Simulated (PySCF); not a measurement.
C7H18Si, SMILES `CC[Si](C)(CC)CC`, neutral singlet in the gas phase. 

Cartesian coordinates (Å):
```xyz
26

C      2.3950    -1.6896    -0.2750
C      1.9256    -0.2486    -0.0322
Si     0.0835    -0.0637     0.3804
C     -0.3236    -1.0388     1.9475
C     -0.3165     1.7671     0.6738
C     -0.1243     2.6740    -0.5489
C     -0.9516    -0.7202    -1.0685
C     -2.4664    -0.5354    -0.9084
H      2.2212    -2.3263     0.6081
H      1.8583    -2.1537    -1.1188
H      3.4717    -1.7409    -0.5066
H      2.5041     0.2041     0.7941
H      2.1423     0.3725    -0.9200
H     -1.3857    -0.9295     2.2211
H     -0.1214    -2.1144     1.8162
H      0.2787    -0.6852     2.8008
H      0.3098     2.1210     1.5130
H     -1.3582     1.8359     1.0359
H     -0.7687     2.3629    -1.3876
H      0.9153     2.6479    -0.9146
H     -0.3646     3.7268    -0.3266
H     -0.6041    -0.2217    -1.9915
H     -0.7137    -1.7904    -1.2043
H     -3.0273    -0.9407    -1.7668
H     -2.7364     0.5295    -0.8164
H     -2.8431    -1.0425    -0.0049
```
Charge 0, multiplicity 1.

All levels are single points at this geometry (B3LYP-D3(BJ)/def2-SVP); Pople sets use spherical d functions. Orbital energies aren't observables, and empty levels follow the basis.

```
level                            HOMO (eV)  LUMO (eV)  gap (eV)  dipole (D)  vertical IE, Delta-SCF (eV)
-------------------------------  ---------  ---------  --------  ----------  ---------------------------
B3LYP-D3(BJ)/def2-TZVP in PySCF      -7.47       0.57      8.04        0.09                         9.33
B3LYP/3-21G in PySCF                 -7.29       2.41      9.70        0.05                            –
B3LYP/6-311+G** in PySCF             -7.50      -0.21      7.29        0.08                            –
B3LYP/6-31G* in PySCF                -7.24       1.88      9.12        0.08                         9.18
BP86/6-31G* in PySCF                 -6.24       1.24      7.49        0.08                            –
SVWN5/6-31G* in PySCF                -6.16       1.03      7.20        0.10                            –
```
